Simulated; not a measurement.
Input (CCSD(T)/aug-cc-pVDZ):

Input:
```yaml
crystal:
  periodic: [false, false, false]
  atoms:
    - {symbol: B, position_ang: [-0.81529244, 0.05062749, 0.12459122]}
    - {symbol: N, position_ang: [0.70866285, -0.07591415, -0.00727392]}
    - {symbol: H, position_ang: [-1.43644041, -0.13852978, -0.96916970]}
    - {symbol: H, position_ang: [-1.31670471, 0.94637580, -0.62650059]}
    - {symbol: H, position_ang: [-1.41064413, -0.19461223, 1.10905927]}
    - {symbol: H, position_ang: [1.02090447, -1.06805327, 0.19048835]}
    - {symbol: H, position_ang: [1.19861233, 0.54212873, 0.69906683]}
    - {symbol: H, position_ang: [1.06009472, 0.19095240, -0.97498284]}
basis:
  gaussian:
    orbitals: aug-cc-pVDZ
magnetization: {spin_polarized: true, initial_magnetization: 2}
correlation: {method: ccsd_t, electrons: outside_noble_gas}
output: {forces: true}
```

Output:

```
WARN dft: RAYON_NUM_THREADS=1 ignored (pool sized by the plan → 1); use --threads N
Functional definition: HF
integrals: 0.21 GiB planned
958 factors; integrals over basis functions are off by at most 9.4e-4 eV
mean field: 0.23 GiB planned
mean field evaluation 1: about -2240.6395 eV, gradient 2.0e1 eV
mean field evaluation 2: about -2240.6387 eV, gradient 2.0e1 eV
mean field evaluation 4: about -2243.3538 eV, gradient 2.7e0 eV
mean field evaluation 8: about -2243.4982 eV, gradient 1.3e-1 eV
mean field evaluation 16: about -2243.4774 eV, gradient 7.6e-1 eV
mean field evaluation 32: about -2242.0678 eV, gradient 1.8e0 eV
mean field evaluation 64: about -2242.1401 eV, gradient 3.1e-1 eV
mean field evaluation 96: about -2241.3521 eV, gradient 1.8e0 eV
mean field evaluation 128: about -2240.9395 eV, gradient 2.7e-4 eV
mean field evaluation 160: about -2242.3183 eV, gradient 4.7e-4 eV
mean field evaluation 192: about -2241.1780 eV, gradient 5.1e-1 eV
mean field -2243.49915519 eV, -82.4470732547 hartree, gradient 7.7e-6 eV, S^2 2.008309; 10 other end points of the search recorded, 0 dependent functions left out
determinant -2243.49915519 eV, -82.4470732547 hartree, with singles and doubles -2252.70635723 eV, -82.7854316889 hartree
determinant -2242.31834151 eV, -82.4036791527 hartree, with singles and doubles -2251.39537589 eV, -82.7372540134 hartree
determinant -2242.14983044 eV, -82.3974864851 hartree, with singles and doubles -2251.15176041 eV, -82.7283013098 hartree
determinant -2241.92762483 eV, -82.3893205793 hartree, with singles and doubles -2250.94069305 eV, -82.7205447272 hartree
determinant -2240.93947954 eV, -82.3530069098 hartree, with singles and doubles -2249.83765445 eV, -82.6800088062 hartree
2 core orbitals not correlated
reference -2243.49915519 eV, -82.4470732547 hartree; 8, 6 occupied and 90, 92 virtual orbitals, 958 factors
densities: 1.29 GiB planned
second order -8.27144881 eV of doubles, -0.00000000 eV of singles
coupled cluster: 0.80 GiB planned
cycle   1  -9.16352767 eV  change   -4.2e-1 eV  update   3.8e-2
cycle   2  -9.19090819 eV  change   -2.7e-2 eV  update   1.6e-2
cycle   3  -9.19570246 eV  change   -4.8e-3 eV  update   6.8e-3
cycle   4  -9.19738260 eV  change   -1.7e-3 eV  update   2.1e-3
cycle   5  -9.19737662 eV  change    6.0e-6 eV  update   6.7e-4
cycle   6  -9.19746881 eV  change   -9.2e-5 eV  update   2.1e-4
cycle   7  -9.19749209 eV  change   -2.3e-5 eV  update   8.0e-5
cycle   8  -9.19747592 eV  change    1.6e-5 eV  update   3.9e-5
cycle   9  -9.19746369 eV  change    1.2e-5 eV  update   2.1e-5
cycle  10  -9.19746546 eV  change   -1.8e-6 eV  update   1.1e-5
cycle  11  -9.19746903 eV  change   -3.6e-6 eV  update   5.0e-6
cycle  12  -9.19746946 eV  change   -4.4e-7 eV  update   1.8e-6
cycle  13  -9.19746937 eV  change    9.7e-8 eV  update   5.6e-7
cycle  14  -9.19746921 eV  change    1.5e-7 eV  update   2.6e-7
perturbative correction -0.27602009 eV, -0.0101435513 hartree
the calculation of the forces begins
Total energy: -2252.97264449 eV, -82.7952175653 hartree
Atom 0 at    -0.815292     0.050627     0.124591 Å, force    -0.128012    -0.017615     0.100500 eV/Å
Atom 1 at     0.708663    -0.075914    -0.007274 Å, force     0.485814    -0.033963    -0.062225 eV/Å
Atom 2 at    -1.436440    -0.138530    -0.969170 Å, force    -0.110614     0.032106    -0.226202 eV/Å
Atom 3 at    -1.316705     0.946376    -0.626501 Å, force    -0.100382     0.124823    -0.196917 eV/Å
Atom 4 at    -1.410644    -0.194612     1.109059 Å, force    -0.159165    -0.095392     0.357631 eV/Å
Atom 5 at     1.020904    -1.068053     0.190488 Å, force     0.025978     0.264427    -0.080905 eV/Å
Atom 6 at     1.198612     0.542129     0.699067 Å, force    -0.022009    -0.170380    -0.218239 eV/Å
Atom 7 at     1.060095     0.190952    -0.974983 Å, force     0.008389    -0.104006     0.326356 eV/Å
Dipole moment:    -0.625304     0.064909     0.012988 e Å
```
